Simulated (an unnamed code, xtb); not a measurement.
C3H7NSeSi: 5 structures ranked

5 gas-phase structures of C3H7NSeSi, from a drawn sample of its isomers (lower ones may exist). Each was relaxed with GFN2-xTB; where two conformers were screened, the lower at r2SCAN-D4/def2-SVP is listed:

A. `C[Se][C@H]([SiH3])C#N`, a singlet
B. `C=NC(=C)[Se][SiH3]`, a singlet
C. `C[Se][Si@H](C)C#N`, a singlet
D. `C[C@H](C#N)[SiH2][SeH]`, a singlet
E. `CC#C[Si@H](N)[SeH]`, a singlet

Q: Make a reasoned guess at their ranking by r2SCAN-D4/def2-SVP single-point energy.

A: Calculated order at r2SCAN-D4/def2-SVP: C (0.0), D (42.5), E (54.6), A (155.9), B (172.4) kJ/mol.

Energies above the lowest of each column, in kJ/mol; the last columns are at B3LYP-D3(BJ)/def2-SVP geometries and were run for some of them only (a dash: not run or not comparable):

```json
{"structure": "C", "GFN2-xTB": "63.4", "HF/STO-3G": "0.0", "r2SCAN-D4/def2-SVP": "0.0", "B3LYP-D3(BJ)/def2-SVP": "0.0", "CCSD(T)/def2-SVP + ΔMP2/def2-TZVPP": "0.0"}
{"structure": "D", "GFN2-xTB": "0.0", "HF/STO-3G": "92.9", "r2SCAN-D4/def2-SVP": "42.5", "B3LYP-D3(BJ)/def2-SVP": "35.4", "CCSD(T)/def2-SVP + ΔMP2/def2-TZVPP": "52.0"}
{"structure": "E", "GFN2-xTB": "26.5", "HF/STO-3G": "203.6", "r2SCAN-D4/def2-SVP": "54.6", "B3LYP-D3(BJ)/def2-SVP": "54.6", "CCSD(T)/def2-SVP + ΔMP2/def2-TZVPP": "52.2"}
{"structure": "A", "GFN2-xTB": "97.7", "HF/STO-3G": "188.4", "r2SCAN-D4/def2-SVP": "155.9", "B3LYP-D3(BJ)/def2-SVP": "–", "CCSD(T)/def2-SVP + ΔMP2/def2-TZVPP": "–"}
{"structure": "B", "GFN2-xTB": "46.5", "HF/STO-3G": "342.0", "r2SCAN-D4/def2-SVP": "172.4", "B3LYP-D3(BJ)/def2-SVP": "–", "CCSD(T)/def2-SVP + ΔMP2/def2-TZVPP": "–"}
```

CCSD(T)/def2-SVP + ΔMP2/def2-TZVPP puts C lowest of those it was run on; GFN2-xTB picks D. Flexible structures stand in one conformer each, not always the lowest. E keeps a small imaginary mode. Frequencies (GFN2-xTB) were run for C, D, E alone. The ΔMP2 step shifts differences by up to 37.2 kJ/mol, which makes them less sure. ΔMP2 is the change of the MP2 energy from the smaller to the larger basis.

Over these structures GFN2-xTB departs from r2SCAN-D4/def2-SVP by 44.7 kJ/mol on average once a common shift is removed. The r2SCAN-D4/def2-SVP energy: about 2.2 s on a shared host (unnamed code).

Hardware for the timed runs behind this: 4 threads of Arm Neoverse V1. The machines were shared, and the unnamed code was a development build.
